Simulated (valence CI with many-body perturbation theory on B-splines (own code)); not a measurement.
Sg IV: E2, M1 decay

Method: valence CI with perturbative core correlation (CI+MBPT): three valence electrons over a frozen Dirac-Fock core [Rn] 5f14, radial functions for each j: 9 s, 9 p, 10 d, 8 f, 5 g, 3 h, 1 i, with the one-electron correlation potential Σ1, the two-electron term Σ2, the three-electron term Σ3, Breit, model QED; selected CI, second order for the rest, scaled by the run's own slope (own B-spline code, finite nucleus).

No measured levels were compared; by estimate terms of the open shell hold to 2 to 4 % of their energy, and close levels can change places; different configurations can be misplaced against each other by 1,000 to 8,000 cm⁻¹. Core correlation moves these levels by up to 16000 cm⁻¹, and in measured spectra 5 to 20 % of such shifts remained as error; rates that hang on mixing are uncertain with them.

Lines 1 to 50 of 120 in falling wavelength, among levels below 100595 cm⁻¹, chosen from the decays that carry over 1 % of a level's rate. Wavelengths and rates use the calculated energies, so an error of 2000 cm⁻¹ moves a line at 5757 nm by 120 % and its rate by three times that or more. Electric multipoles are in the length gauge, E1 and E2 with the static RPA response of the core. S is in atomic units (e²a₀⁴ for E2 and M2, e²a₀⁶ for E3), for M1 in squared Bohr magnetons. Weak lines are less certain than strong ones. Lines between different terms over intervals too small for the method are left out, as are lines whose strength nearly cancels. Intervals below about 2000 cm⁻¹, as at the head of this list, are uncertain by tens of per cent.

Levels are named by their leading jj configuration (3d3/2^4 stands for four electrons in 3d with j = 3/2), which in mixed levels can hold well under half, so a name can repeat and another be missing. Letters in brackets count levels of one name in rising energy.

```tsv
λ vac (nm)	Upper	Lower	Type	A (s⁻¹)	S (a.u.)
5757	(6d3/2^2 6d5/2) J=9/2	(6d3/2^2 6d5/2) J=7/2	M1	6.45e-02	4.56e+00
4804	(6d3/2^2 7s) J=5/2	(6d3/2^2 7s) J=3/2	M1	1.46e-01	3.61e+00
2799	(6d3/2 6d5/2^2) J=3/2 [a]	(6d3/2 6d5/2^2) J=1/2	M1	5.22e-01	1.70e+00
2278	(6d3/2^2 6d5/2) J=7/2	(6d3/2^2 6d5/2) J=5/2	M1	2.04e+00	7.13e+00
2230	(6d3/2 6d5/2 7s) J=7/2 [b]	(6d3/2 6d5/2 7s) J=5/2 [b]	M1	5.62e-01	1.85e+00
2006	(6d3/2^2 6d5/2) J=5/2	(6d3/2^2 7s) J=3/2	M1	2.01e+00	3.61e+00
1924	(6d3/2^2 6d5/2) J=3/2	(6d3/2^2 7s) J=5/2	M1	5.46e-01	5.77e-01
1884	(6d3/2^2 7s) J=3/2	(6d3/2^3) J=3/2	M1	3.36e-03	3.33e-03
1884	(6d3/2^2 7s) J=3/2	(6d3/2^3) J=3/2	E2	1.00e-03	8.48e+00
1857	(6d3/2 6d5/2 7s) J=7/2 [b]	(6d3/2 6d5/2 7s) J=9/2	M1	3.10e-01	5.89e-01
1776	(6d3/2 6d5/2 7s) J=5/2 [b]	(6d3/2 6d5/2 7s) J=5/2 [a]	M1	1.24e+00	1.54e+00
1742	(6d3/2 6d5/2^2) J=1/2	(6d3/2 7s^2) J=3/2	M1	6.80e-01	2.67e-01
1692	(6d3/2 6d5/2 7s) J=3/2	(6d3/2^2 7s) J=1/2	M1	3.74e+00	2.68e+00
1654	(6d3/2 6d5/2 7s) J=3/2	(6d3/2 7s^2) J=3/2	M1	3.18e-01	2.13e-01
1611	(6d3/2 6d5/2 7s) J=3/2	(6d3/2 6d5/2 7s) J=5/2 [a]	M1	6.46e-01	4.01e-01
1565	(6d3/2 6d5/2^2) J=11/2	(6d3/2 6d5/2^2) J=9/2	M1	1.61e+00	2.74e+00
1496	(6d3/2 7s^2) J=3/2	(6d3/2^2 6d5/2) J=1/2	M1	9.16e-01	4.55e-01
1466	(6d3/2^2 7s) J=1/2	(6d3/2^2 6d5/2) J=1/2	M1	2.23e-01	5.22e-02
1445	(6d3/2 6d5/2 7s) J=9/2	(6d3/2 6d5/2 7s) J=7/2 [a]	M1	7.06e+00	7.90e+00
1431	(6d5/2^2 7s) J=5/2 [a]	(6d3/2 6d5/2 7s) J=3/2	M1	3.38e+00	2.21e+00
1398	(6d3/2 6d5/2 7s) J=5/2 [a]	(6d3/2^2 6d5/2) J=3/2	M1	2.11e+00	1.28e+00
1371	(6d3/2^2 6d5/2) J=7/2	(6d3/2^2 7s) J=5/2	M1	2.35e-02	1.80e-02
1368	(6d3/2 7s^2) J=3/2	(6d3/2^2 6d5/2) J=3/2	M1	3.97e+00	1.51e+00
1354	(6d3/2 6d5/2^2) J=5/2 [a]	(6d3/2 7s^2) J=3/2	M1	6.03e-01	3.33e-01
1353	(6d3/2^2 7s) J=5/2	(6d3/2^3) J=3/2	M1	4.02e+00	2.22e+00
1343	(6d3/2^2 7s) J=1/2	(6d3/2^2 6d5/2) J=3/2	M1	6.76e-01	1.21e-01
1325	(6d3/2 6d5/2^2) J=5/2 [a]	(6d3/2 6d5/2 7s) J=5/2 [a]	M1	3.09e-01	1.60e-01
1323	(6d5/2^2 7s) J=5/2 [a]	(6d3/2 6d5/2 7s) J=5/2 [b]	M1	2.72e+00	1.40e+00
1242	(6d3/2 6d5/2 7s) J=9/2	(6d3/2^2 6d5/2) J=9/2	M1	7.96e-02	5.66e-02
1167	(6d5/2^2 7s) J=9/2	(6d3/2 6d5/2^2) J=9/2	M1	4.50e+00	2.65e+00
1107	(6d3/2^2 6d5/2) J=9/2	(6d3/2^2 7s) J=5/2	E2	1.29e-02	1.92e+01
1096	(6d3/2 6d5/2^2) J=11/2	(6d3/2 6d5/2 7s) J=9/2	M1	2.06e-01	1.21e-01
1090	(6d3/2 6d5/2^2) J=3/2 [a]	(6d3/2^2 7s) J=1/2	M1	5.56e-01	1.07e-01
1084	(6d3/2 6d5/2^2) J=7/2 [a]	(6d3/2^2 6d5/2) J=7/2	M1	8.37e+00	3.16e+00
1074	(6d3/2 6d5/2^2) J=3/2 [a]	(6d3/2 7s^2) J=3/2	M1	2.68e+00	4.92e-01
1041	(6d3/2 7s^2) J=3/2	(6d3/2^2 6d5/2) J=5/2	M1	2.43e-01	4.06e-02
1035	(6d3/2 6d5/2^2) J=9/2	(6d3/2 6d5/2 7s) J=7/2 [a]	M1	4.22e-01	1.74e-01
988.6	(6d3/2 6d5/2 7s) J=7/2 [b]	(6d3/2 6d5/2 7s) J=5/2 [a]	M1	2.36e+00	6.77e-01
984.2	(6d3/2 6d5/2 7s) J=7/2 [a]	(6d3/2^2 7s) J=5/2	M1	2.89e+01	8.18e+00
971.7	(6d3/2^2 6d5/2) J=5/2	(6d3/2^3) J=3/2	M1	1.77e+01	3.61e+00
968.5	(6d3/2 6d5/2^2) J=5/2 [b]	(6d3/2 6d5/2^2) J=5/2 [a]	M1	3.83e+00	7.74e-01
926.9	(6d3/2 6d5/2^2) J=9/2	(6d3/2^2 6d5/2) J=9/2	M1	1.92e+01	5.68e+00
884.5	(6d5/2^2 7s) J=9/2	(6d3/2 6d5/2 7s) J=9/2	M1	6.48e+00	1.66e+00
842.4	(6d5/2^2 7s) J=9/2	(6d3/2 6d5/2^2) J=7/2 [a]	M1	1.44e+01	3.19e+00
809.7	(6d3/2 6d5/2 7s) J=5/2 [a]	(6d3/2^2 7s) J=5/2	M1	1.35e+00	1.60e-01
804.9	(6d3/2 6d5/2^2) J=1/2	(6d3/2^2 6d5/2) J=1/2	M1	2.84e+01	1.10e+00
799.4	(6d3/2 7s^2) J=3/2	(6d3/2^2 7s) J=5/2	M1	8.28e-01	6.27e-02
799.4	(6d3/2 7s^2) J=3/2	(6d3/2^2 7s) J=5/2	E2	2.22e-01	2.58e+01
798.4	(6d3/2 6d5/2^2) J=9/2	(6d3/2^2 6d5/2) J=7/2	M1	1.43e+01	2.70e+00
794.5	(6d3/2^2 6d5/2) J=3/2	(6d3/2^3) J=3/2	M1	2.12e+01	1.58e+00
```

Run time: the calculation behind this took 3 min of wall time on one thread of Intel Xeon at 2.3 GHz. The host was shared, so the time is rough.
